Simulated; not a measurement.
A set of 12 reactions (atomization), with CCSD(T)/CBS values in kJ/mol:

```csv
reaction,ΔE
`CO[SiH2]`• → C• + 5 H• + O• + Si•,2707.6
`N[SiH2]O[SiH](N)O` → 8 H• + 2 N• + 2 O• + 2 Si•,5223.0
`FBBCl` → 2 B• + Cl• + F• + 2 H•,2178.8
`FB[SiH3]` → B• + F• + 4 H• + Si•,2291.4
`C=[C]1[CH2][GaH]1` → 3 C• + Ga• + 5 H•,3240.4
`C[CH2][Ga]([CH2]C)[CH2]C` → 6 C• + Ga• + 15 H•,8296.2
HI → H• + I•,342.6
`BOC[SiH2]C` → B• + 2 C• + 9 H• + O• + Si•,5141.1
`C/C(O)=C/Cl` → 3 C• + Cl• + 5 H• + O•,3965.6
`N[SiH](O)[SiH2]F` → F• + 6 H• + N• + O• + 2 Si•,3886.6
`FC[BH][GeH2][AlH2]` → Al• + B• + C• + F• + Ge• + 7 H•,3699.9
`C[Se]C(O)F` → 2 C• + F• + 5 H• + O• + Se•,3616.0
```

Gas-phase electronic energies from the program, PBE0-D4/def2-TZVP geometries. CCSD(T)/CBS adds triple-zeta CCSD(T) − MP2 to the extrapolated MP2 energy (def2 sets, frozen cores). This one scheme is used for every species, atoms too. DFT in def2-TZVPP. B3LYP here is the variant with VWN-RPA as its local correlation; programs differ in this. No spin–orbit coupling; open shells (•) take unrestricted orbitals. Spin–orbit coupling would lower the free atoms: a little for Al, B, C, Cl, F, O, Si; clearly for Ga, Ge, Se; strongly for I. Elements past krypton have def2 core potentials. Bonds to Ga, Ge, I, Se are less sure, by a few kJ/mol each and by 10 to 20 or more in all where they break to atoms, as the def2 sets lack core-valence functions. Scalar relativity is left out up to krypton. Each species was taken in one conformer, which may not be the lowest.

Q: Give the mean, mean absolute and largest difference (level minus CCSD(T)/CBS, kJ/mol) for: B3LYP-D4, ωB97X-V, ωB97M-V, B2PLYP, PBE, r2SCAN, PBE0, HF/def2-TZVPP, MP2/def2-TZVPP, HF/def2-QZVPP, MP2/def2-QZVPP, SCS-MP2/def2-QZVPP, HF/CBS(def2), MP2/CBS(def2). (Estimate.)

A: The calculation gave: 
| level | mean | mean absolute | largest |
| --- | --- | --- | --- |
| B3LYP-D4 | -5.9 | 14.2 | -24.8 |
| ωB97X-V | 7.1 | 10.1 | 22.7 |
| ωB97M-V | 3.3 | 10.5 | 30.5 |
| B2PLYP | -43.0 | 43.8 | -97.6 |
| PBE | 32.4 | 42.0 | 116.6 |
| r2SCAN | 2.3 | 20.6 | -54.5 |
| PBE0 | -23.4 | 34.6 | -118.8 |
| HF/def2-TZVPP | -985.9 | 985.9 | -2017.4 |
| MP2/def2-TZVPP | -41.1 | 45.6 | -103.8 |
| HF/def2-QZVPP | -980.8 | 980.8 | -2013.5 |
| MP2/def2-QZVPP | 14.0 | 20.1 | 55.4 |
| SCS-MP2/def2-QZVPP | 7.3 | 12.8 | 38.9 |
| HF/CBS(def2) | -980.0 | 980.0 | -2012.7 |
| MP2/CBS(def2) | 51.9 | 52.5 | 94.1 |

The largest T1 diagnostic in the set is 0.018, for Al• (customary mark 0.045).

CCSD(T)/CBS is a level of theory with its own doubt, and the functionals carry their triple-zeta basis error, so these figures describe this set and don't rank the functionals.

Wall times of runs on species here (2 to 22 atoms): CCSD(T)/def2-QZVPP single point, 2.6 s on 2 threads; B3LYP-D4/def2-TZVPP single point (12 runs), 0.4 to 7.5 s each on 2 to 4 threads, plus one NVIDIA H100 GPU for 2 of the runs; wB97X-V/def2-TZVPP single point (12 runs), 0.9 to 13 s each on 2 to 4 threads, plus one NVIDIA H100 GPU for 2 of the runs; wB97M-V/def2-TZVPP single point (12 runs), 1.2 to 20 s each on 2 to 4 threads, plus one NVIDIA H100 GPU for 2 of the runs; PBE0-D4/def2-TZVP relaxation (12 runs), 2 to 95 s each on 2 to 4 threads, plus one NVIDIA H100 GPU for 2 of the runs; PBE0-D4/def2-TZVP vibrational analysis (7 runs), 3.6 s to 3.7 min each on 2 to 4 threads. They ran on various AMD EPYC, Arm Neoverse and Intel Xeon processors (where recorded). Some hosts and some GPUs were shared, and the program was a development build.
